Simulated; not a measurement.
A set of 12 reactions (hydrolysis), with CCSD(T)/CBS values in kJ/mol:

| reaction | ΔE |
| --- | --- |
| `CO[SiH2][Se]C` + H₂O → `C[Se][SiH2]O` + CH₃OH | 10.2 |
| `C/C=C(\N)Cl` + H₂O → `C/C=C(\N)O` + HCl | 2.9 |
| `CS[SiH2]S` + H₂O → `CS[SiH2]O` + H₂S | -31.1 |
| `CBO[SiH](N)F` + H₂O → `CBO[SiH](O)F` + NH₃ | -44.9 |
| `O[Si]([SiH3])(Cl)Cl` + H₂O → `O[Si](O)(Cl)Cl` + SiH₄ | -108.4 |
| `C=C[Si](O)(O)S` + H₂O → `O[Si](O)(O)S` + `C=C` | -104.7 |
| `B[SiH](C)S` + H₂O → `C[SiH](O)S` + BH₃ | -122.0 |
| `C[O][Mo]([F])(=[S])([Cl])[Cl]` + H₂O → `[OH][Mo]([F])(=[S])([Cl])[Cl]` + CH₃OH | 39.7 |
| `[SiH3][O][Zn][O][SiH3]` + H₂O → `[OH][Zn][O][SiH3]` + `O[SiH3]` | 24.9 |
| `COB(O)Cl` + H₂O → `OB(O)Cl` + CH₃OH | 7.0 |
| `[OH][GeH2][NH][SiH](O)F` + H₂O → `[OH][GeH2][OH]` + `N[SiH](O)F` | 2.3 |
| `CC(C)(C)[NH][Ge]([F])([Cl])[Cl]` + H₂O → `[OH][Ge]([F])([Cl])[Cl]` + `CC(C)(C)N` | -1.2 |

Computed with an electronic-structure code on PBE0-D4/def2-TZVP structures; ΔE is electronic, products minus reactants. CBS: MP2 limit from def2 TZ/QZ plus the TZ coupled-cluster correction, frozen cores. This one scheme is used for every species. Double bonds are as drawn, so ΔE can hold a change between cis and trans. DFT in def2-TZVPP. B3LYP here is the variant with VWN-RPA as its local correlation; programs differ in this. def2 core potentials past Kr. For Ge, Mo, Se outer-core shells are correlated without core-valence functions, which leaves a few kJ/mol of doubt a bond. Scalar relativity is left out up to krypton. One conformer a species, not always the lowest.

Task: Give the mean, mean absolute and largest difference (level minus CCSD(T)/CBS, kJ/mol) for: PBE-D4, ωB97X-V, B2PLYP, r2SCAN, PBE0, B3LYP, CCSD/def2-TZVPP, CCSD(T)/def2-TZVPP, HF/def2-QZVPP, MP2/def2-QZVPP, SCS-MP2/def2-QZVPP, HF/CBS(def2), MP2/CBS(def2), CCSD/CBS(def2). (Best estimate.)

Result: The calculation gave: 
```tsv
level	mean	mean absolute	largest
PBE-D4	1.3	7.6	19.6
ωB97X-V	-5.3	5.3	-9.7
B2PLYP	-7.8	7.8	-15.7
r2SCAN	-6.5	6.5	-15.2
PBE0	-4.1	7.3	-16.1
B3LYP	-10.6	10.6	-23.7
CCSD/def2-TZVPP	-5.3	5.3	-9.6
CCSD(T)/def2-TZVPP	-3.0	3.0	-6.7
HF/def2-QZVPP	-17.9	18.7	-29.7
MP2/def2-QZVPP	0.1	3.0	-8.9
SCS-MP2/def2-QZVPP	-3.6	4.0	-11.0
HF/CBS(def2)	-17.9	18.7	-29.9
MP2/CBS(def2)	1.5	3.5	9.1
CCSD/CBS(def2)	-2.4	2.5	-4.8
```

The largest T1 diagnostic in the set is 0.024, for `C[O][Mo]([F])(=[S])([Cl])[Cl]` (customary mark 0.02).

CCSD(T)/CBS is a level of theory with its own doubt, and the functionals carry their triple-zeta basis error, so these figures describe this set and don't rank the functionals.

Wall times of runs on species here (2 to 19 atoms): PBE-D4/def2-TZVPP single point (35 runs), 0.2 to 8.5 s each on 2 to 8 threads, plus one NVIDIA H100 GPU for 7 of the runs; wB97X-V/def2-TZVPP single point (35 runs), 0.45 to 28 s each on 2 to 8 threads, plus one NVIDIA H100 GPU for 7 of the runs; CCSD(T)/def2-TZVPP single point (33 runs), 0.25 s to 13 min each on 2 to 8 threads, plus one NVIDIA H100 GPU for 8 of the runs; PBE0-D4/def2-TZVP vibrational analysis (25 runs), 0.8 s to 5.8 min each on 2 to 8 threads, plus one NVIDIA H100 GPU for 2 of the runs. They ran on various AMD EPYC, Arm Neoverse and Intel Xeon processors (where recorded). Some hosts and some GPUs were shared, and the program was a development build.
